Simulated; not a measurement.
Reactions of CH5F2NSi, SMILES `N[SiH2]C(F)F`.

Gas-phase electronic energies from the program, PBE0-D4/def2-TZVP geometries. CCSD(T)/CBS is the MP2 limit (def2-TZVPP, def2-QZVPP) plus CCSD(T) − MP2 in def2-TZVPP, frozen cores. This one scheme is used for every species. Functionals use def2-TZVPP. B3LYP here is the variant with VWN-RPA as its local correlation; programs differ in this. Each species was taken in one conformer, which may not be the lowest.

| reaction | B3LYP-D4 (eV) | CCSD/CBS(def2) (eV) | HF/CBS(def2) (eV) | PBE-D4 (eV) | CCSD(T)/CBS(def2) (eV) |
| --- | --- | --- | --- | --- | --- |
| `N[SiH2]C(F)F` + `[AlH2][SH]` → `N[SiH2][S][AlH2]` + `FCF` | -1.00 | -1.04 | -1.03 | -1.03 | -1.05 |
| `N[SiH2]C(F)F` + `O[SiH3]` → `FC(F)O[SiH3]` + `N[SiH3]` | -0.06 | -0.04 | -0.25 | -0.04 | -0.04 |
| `N[SiH2]C(F)F` + SiH₄ → `FC(F)[SiH2][SiH3]` + NH₃ | 0.50 | 0.53 | 0.73 | 0.30 | 0.50 |
| `N[SiH2]C(F)F` → `FCF` + `N[SiH]` | 1.28 | 1.32 | 1.21 | 1.30 | 1.33 |
| `N[SiH2]C(F)F` → `[CH]F` + `N[SiH2]F` | 1.80 | 1.64 | 1.19 | 2.09 | 1.69 |
| `N[SiH2]C(F)F` → `FCN[SiH2]F` | -1.98 | -2.06 | -2.12 | -1.86 | -2.05 |
| `N[SiH2]C(F)F` + `O[SiH3]` → `N[SiH2]O[SiH3]` + `FCF` | -1.59 | -1.63 | -1.86 | -1.42 | -1.60 |
| `N[SiH2]C(F)F` + H₂ → `FC(F)[SiH3]` + NH₃ | 0.33 | 0.31 | 0.22 | 0.29 | 0.33 |
| `N[SiH2]C(F)F` + `N[SiH](N)O` → `N[SiH2]N[SiH](N)O` + `FCF` | -1.11 | -1.11 | -1.11 | -1.05 | -1.13 |
| `N[SiH2]C(F)F` + CH₄ → `C[SiH2]C(F)F` + NH₃ | 0.59 | 0.57 | 0.68 | 0.50 | 0.56 |

Largest T1 diagnostic: 0.018, for `[CH]F`.

Wall-clock times of runs on species here (2 to 15 atoms): PBE-D4/def2-TZVPP single point (21 runs), 0.1 to 4.9 s each on 2 to 4 threads, plus one NVIDIA H100 GPU for one of the runs; PBE0-D4/def2-TZVP vibrational analysis (17 runs), 0.15 s to 3.6 min each on 2 to 4 threads. They ran on various AMD EPYC, Arm Neoverse and Intel Xeon processors (where recorded). Some hosts and some GPUs were shared, and the program was a development build.
